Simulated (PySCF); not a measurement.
One entry of a table of gas-phase calculations, keyed by method. Lists by class give the value and the number of equivalent atoms.

```json
{
 "formula": "CH10BNOSi2",
 "smiles": "COBN([SiH3])[SiH3]",
 "inchi": "InChI=1S/CH10BNOSi2/c1-4-2-3(5)6/h2H,1,5-6H3",
 "charge": 0,
 "multiplicity": 1,
 "geometry_level": "PBE0-D3(BJ)/def2-SVP",
 "atoms_angstrom": [
  ["C", 2.861, -0.016, -0.027],
  ["O", 1.503, 0.288, 0.129],
  ["B", 0.498, -0.565, -0.203],
  ["N", -0.835, -0.1, -0.002],
  ["Si", -2.241, -1.083, -0.378],
  ["Si", -1.006, 1.538, 0.645],
  ["H", 3.008, -1.041, -0.407],
  ["H", 3.376, 0.08, 0.942],
  ["H", 3.323, 0.692, -0.733],
  ["H", 0.742, -1.667, -0.649],
  ["H", -3.082, -0.43, -1.427],
  ["H", -1.776, -2.411, -0.872],
  ["H", -3.092, -1.272, 0.836],
  ["H", -2.478, 1.784, 0.76],
  ["H", -0.392, 1.665, 1.997],
  ["H", -0.423, 2.557, -0.274]
 ],
 "electronic_structure_code": "PySCF",
 "results": {
  "PBE0-D3(BJ)/def2-SVP geometry optimisation, gas phase": {
   "rotational_constants_GHz": [3.4, 1.341, 0.99]
  },
  "PBE0/def2-SVPD ground state, ΔSCF and vertical TDDFT (core frozen in the response)": {
   "dipole_D": 1.39,
   "homo_eV": -7.74,
   "lumo_eV": 0.22,
   "S1_eV": 6.63,
   "T1_tda_eV": 6.15,
   "polarisability_au": 93.3,
   "vertical_ip_eV": 9.44,
   "r2_bohr2_about_centre_of_nuclear_charge": 1212.4,
   "singlets_eV_and_f": [
    [6.63, 0.0],
    [6.93, 0.107],
    [7.29, 0.016],
    [7.61, 0.02],
    [7.69, 0.003],
    [7.74, 0.018],
    [7.81, 0.003],
    [8.08, 0.076],
    [8.19, 0.049],
    [8.21, 0.049]
   ],
   "triplets_tda_eV": [6.15, 6.38, 7.11, 7.15]
  },
  "CAM-B3LYP/pcSseg-2 ground state and GIAO shieldings, non-relativistic": {
   "shift_vs_computed_TMS_C_by_class_ppm": [
    [59.2, 1]
   ],
   "shift_vs_computed_TMS_H_by_class_ppm": [
    [4.58, 6],
    [4.54, 1],
    [3.87, 3]
   ],
   "shielding_other_nuclei_by_class_ppm": [
    ["B", 65.3, 1],
    ["N", 197.6, 1],
    ["O", 206.9, 1],
    ["Si", 383.5, 2]
   ]
  }
 }
}
```

The dipole equals about 4.6 × 10⁻³⁰ C·m (1 D = 3.33564 × 10⁻³⁰ C·m). With B = h/(8π²I), that is 505.379 GHz u Å² over I, the principal moments of inertia are 148.6, 376.8 and 510.3 u Å² (most abundant isotopes).

 NMR classes are plain means over equivalent atoms (diastereotopic ones count apart unless rotation or inversion swaps them), as if these changed places fast; in this geometry the members of some classes differ.

The values belong to the conformer `[CH3:1][O:2][BH:3][N:4]([SiH3:5])[SiH3:6]`: C1–O2–B3–N4 -179°, O2–B3–N4–Si5 180°.

Wall times with 16 atoms in the input: PBE0-D3(BJ)/def2-SVP geometry optimisation, 66 s; TDDFT PBE0/def2-SVPD, 74 s; CAM-B3LYP/pcSseg-2 NMR shielding, 2 min. They ran on one thread (processor not recorded). The times give a sense of scale, and aren't a controlled comparison.
